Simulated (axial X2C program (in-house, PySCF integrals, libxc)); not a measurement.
# DsC⁺: from the spin-free to the two-component result

Computed with an in-house all-electron X2C program for linear molecules (integrals from PySCF). Spin-free means the one-electron spin-free X2C Hamiltonian; two-component (2c) means X2C with spin–orbit coupling and atomic mean-field two-electron Coulomb and Gaunt terms, so the difference of the two also holds small scalar two-electron terms. Basis: Ds dyall-cv3z [14s16p12d9f4g], C dyall-v3z [7s6p2d1f] (cores contracted in-house); Gaussian nuclei, density fitting, unrestricted open shells. Masses: Ds 281 u (mass number), C 12.000 u.

Spin-free state: M_S = 1/2, Λ = 2 (beyond evenly filled blocks: δ+α, δ+β, δ-α); fragments Ds+ + C.

| level | Re (Å) | ωe (cm⁻¹) | De (eV) | μ (D) |
| --- | --- | --- | --- | --- |
| PBE0 | 1.743 | 1099.2 | 6.913 | -0.09 |
| PBEsol | 1.753 | 1070.6 | 8.301 | 0.16 |

Dipoles are positive if C is the positive end and refer to the centre of mass.

Q: Within this multiplet, which Ω should lie lowest by the rule for regular and inverted multiplets?

A: The open δ shell holds three electrons, one hole, so the multiplet is inverted: Ω = Λ + 1/2 = 5/2. The PBE0 2c search agrees.

Two-component determinant lowest at the distance of the search:

Ω = 5/2 (⟨Sz⟩ = 0.50, ⟨Lz⟩ = 2.00 at PBE0); fragments Ds+ + C.

| level | Re (Å) | ωe (cm⁻¹) | De (eV) | μ (D) |
| --- | --- | --- | --- | --- |
| PBE0 | 1.743 | 1079.5 | 6.102 | -0.10 |
| PBEsol | 1.753 | 1051.4 | 7.433 | 0.17 |

Q: From the two tables, how do the constants change at the PBE0 level (2c against spin-free)?

A: At the PBE0 level Re is unchanged within 0.001 Å and ωe falls by 19.7 cm⁻¹; De is not compared, since the atomic limits differ or miss part of their spin–orbit lowering.

The state is one determinant whose occupation by symmetry is held fixed; it was picked as the lowest of a PBE0 search that is not exhaustive. De is counted from the lowest determinant-based energies of the atoms at the same level, without counterpoise correction. Density functionals use the spin component along the axis (collinear). A 2c atom that is not at its ground J level misses part of its spin–orbit lowering, and De is too large by that part (0.04 eV or less for light atoms). This holds for PBE0, PBEsol. The functionals have no current-density term, which raises determinants with orbital currents, atoms included. At some level and bond length an empty orbital lies below a filled one.

Time and hardware: 4 timed runs behind this (inputs of 2 atoms) took 4.9 to 21 s of wall time each, on one thread of Arm Neoverse V2. The hosts were shared with other jobs.
